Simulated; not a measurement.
Reaction (substitution at a C–Si bond): `BN(C)[SiH2]C` + `CB(C)S` → `CSB(C)C` + `BN(C)[SiH3]`

Calculated with an electronic-structure code (gas phase, PBE0-D4/def2-TZVP geometries, no zero-point term in ΔE). CCSD(T)/CBS is the MP2 limit (def2-TZVPP, def2-QZVPP) plus CCSD(T) − MP2 in def2-TZVPP, frozen cores. Functionals use def2-TZVPP. One conformer a species, not always the lowest.

Is it downhill or uphill in electronic energy at CCSD(T)/CBS, and by how much? (An estimate is asked.)

The calculation gave: Uphill: ΔE = +13.2 kcal/mol.

What do these levels give: LDA (SPW92), revPBE-D4, BHLYP-D4, CAM-B3LYP-D4, revPBE, r2SCAN0, LC-ωPBE, MP2/def2-SVP, HF/def2-TZVPP, SCS-MP2/def2-TZVPP, CCSD/def2-TZVPP, MP2/def2-QZVPP? (Best estimate.)

The calculation gave: LDA (SPW92) 13.1, revPBE-D4 12.1, BHLYP-D4 13.3, CAM-B3LYP-D4 13.3, revPBE 12.7, r2SCAN0 13.7, LC-ωPBE 13.7, MP2/def2-SVP 13.5, HF/def2-TZVPP 13.0, SCS-MP2/def2-TZVPP 12.8, CCSD/def2-TZVPP 13.7, MP2/def2-QZVPP 13.3 kcal/mol.

Largest T1 diagnostic among the species: 0.012.

From BLYP to BHLYP (50 % exact exchange), in def2-TZVPP and without D4, ΔE moves by +0.7 kcal/mol. Leaving LDA and LC-ωPBE aside and taking each functional with its dispersion term where it has one, the values, not all of them listed here, spread over 2.0 kcal/mol, from revPBE-D4 to B97M-V.

Wall-clock times of runs on species here (11 to 15 atoms): revPBE-D4/def2-TZVPP single point (4 runs), 1.9 to 3.9 s each; BHLYP-D4/def2-TZVPP single point (4 runs), 2.7 to 4.9 s each; B97M-V/def2-TZVPP single point (4 runs), 6.5 to 18 s each; CCSD(T)/def2-TZVPP single point (4 runs), 2.2 to 13 min each. They ran on 2 to 4 threads of Arm Neoverse V2 (where recorded). Some hosts were shared, and the program was a development build.
